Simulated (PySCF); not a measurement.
alpha-methylstyrene (C$_{9}$H$_{10}$), singlet, geometry from GFN2-xTB.

Input for PySCF:
```python
from pyscf import gto, scf, dft

mol = gto.M(
    atom='''
C    -2.04529192   -0.76514710    1.50535577
C    -1.62293449   -0.27980810    0.34276531
C    -2.58312630    0.06711092   -0.75821084
C    -0.19272972   -0.04530204    0.07894888
C     0.23293136    1.05096743   -0.66870218
C     1.57784279    1.26611181   -0.90654907
C     2.52441816    0.38456886   -0.41339338
C     2.11474204   -0.71496926    0.32202440
C     0.77112148   -0.92696109    0.56608528
H    -3.09038935   -0.94166633    1.69710561
H    -1.37041645   -0.98194572    2.31531722
H    -2.71603346    1.14692363   -0.82175712
H    -2.20730797   -0.28319761   -1.71798005
H    -3.55546845   -0.38154103   -0.57135313
H    -0.49040908    1.75400632   -1.05365762
H     1.88894961    2.12646259   -1.48171981
H     3.57443213    0.55118929   -0.60401463
H     2.84630444   -1.41267207    0.70369910
H     0.45849803   -1.79698738    1.12441544
''',
    basis='3-21g',
    verbose=4,
)

mf = dft.RKS(mol)
mf.xc = 'blyp'
mf = mf.density_fit(auxbasis='def2-universal-jkfit')
mf.kernel()
```

**Question.** What does this run give for the HOMO-LUMO gap, Mulliken (on the basis functions themselves) charges in atom order, number of basis functions, HOMO energy, nuclear repulsion energy, total energy?

**Answer.** 
The HOMO-LUMO gap is 4.27 eV. The Mulliken (on the basis functions themselves) charges in atom order is C1 -0.35, C2 0.02, C3 -0.58, C4 0.01, C5 -0.17, C6 -0.16, C7 -0.16, C8 -0.16, C9 -0.17, H10 0.16, H11 0.17, H12 0.20, H13 0.20, H14 0.19, H15 0.16, H16 0.16, H17 0.16, H18 0.16, H19 0.16. The number of basis functions is 101, the HOMO energy is -5.16 eV and the nuclear repulsion energy is 402.7046 Eh. The total energy is -346.8638 Eh.

**Question.** Roughly what does it cost on one core?

**Answer.** about 12 core-seconds (a rough figure).
